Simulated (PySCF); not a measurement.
**Broadened absorption spectrum of trans-Sn(NCMe)2Cl4**

trans-Sn(NCMe)2Cl4, C₄H₆Cl₄N₂Sn.
Bonds: Sn1–N2, Sn1–N8, Sn1–Cl14, Sn1–Cl15, Sn1–Cl16, Sn1–Cl17, N2–C3, C3–C4, N8–C9, C9–C10. Hydrogens: H5, H6, H7 on C4; H11, H12, H13 on C10.

Computed, not measured: TDDFT PBE0/def2-SVPD, vertical, gas phase, core orbitals frozen in the response, def2 core potentials past Kr in PySCF 2.14.0, density-fitted response routines. Geometry: PBE0-D3(BJ)/def2-SVP; no solvent, vibrations or thermal averaging. Spin–orbit coupling is left out.

Computed states:

```json
{"state": "S1", "E (eV)": "3.96", "f": "0.0000"}
{"state": "S2", "E (eV)": "4.62", "f": "0.034"}
{"state": "S3", "E (eV)": "4.62", "f": "0.034"}
{"state": "S4", "E (eV)": "4.64", "f": "0.0000"}
{"state": "S5", "E (eV)": "4.85", "f": "0.0000"}
{"state": "S6", "E (eV)": "4.85", "f": "0.0000"}
{"state": "S7", "E (eV)": "5.09", "f": "0.029"}
{"state": "S8", "E (eV)": "5.51", "f": "0.0000"}
{"state": "S9", "E (eV)": "5.52", "f": "0.0000"}
```

Broadening: Gaussians 0.5 eV wide at half height, area fixed by f = 4.319×10⁻⁹ ∫ε dν̃. The width is an assumption, not a result. The curve ends short of the highest state used, and states not computed would add to its high-energy end.

Q: What does the envelope look like, and where are its maxima?

A: 
```csv
E (eV),ε (L mol⁻¹ cm⁻¹)
3.21,0
3.25,0
3.29,0
3.33,0
3.37,0
3.41,0
3.45,0
3.49,0
3.53,0
3.56,0
3.60,0
3.64,0
3.68,0
3.72,0
3.76,1
3.80,2
3.84,4
3.88,8
3.92,15
3.96,28
4.00,49
4.04,84
4.08,138
4.12,220
4.16,337
4.20,499
4.24,714
4.28,985
4.32,1312
4.36,1688
4.40,2096
4.44,2514
4.48,2913
4.52,3262
4.56,3534
4.60,3708
4.64,3774
4.68,3735
4.72,3605
4.76,3410
4.80,3177
4.84,2936
4.88,2709
4.92,2509
```

Maxima: 267 nm (4.64 eV), ε about 3800, made up of S2 (48%) and S3 (48%) (ε in L mol⁻¹ cm⁻¹; maxima over ε = 5, shares over 10%).

Q: Coming from long wavelengths, where does ε first pass 100 L mol⁻¹ cm⁻¹?

A: At about 306 nm (4.05 eV), 0.10 eV above S1.

Q: On this curve, what absorbance would a 10⁻⁴ mol/L sample give at 280 nm over a 1 cm path?

A: 280 nm is 4.428 eV, where ε is about 2400 L mol⁻¹ cm⁻¹, so A = ε c l ≈ 0.24 (Beer–Lambert, with the gas-phase spectrum and the assumed width).

Q: What would ε be at 4.64 eV, the highest of these maxima, with half the width (0.25 eV)?

A: About 7140 L mol⁻¹ cm⁻¹ against 3770, a factor of about 1.9; a lone state at its own centre would give exactly 2.

The run took 3.5 min of wall time (grids of density and orbitals included) on one thread of an Intel Xeon at 2.70 GHz, no GPU, shared host, and the process peaked at 1.6 GiB of memory.
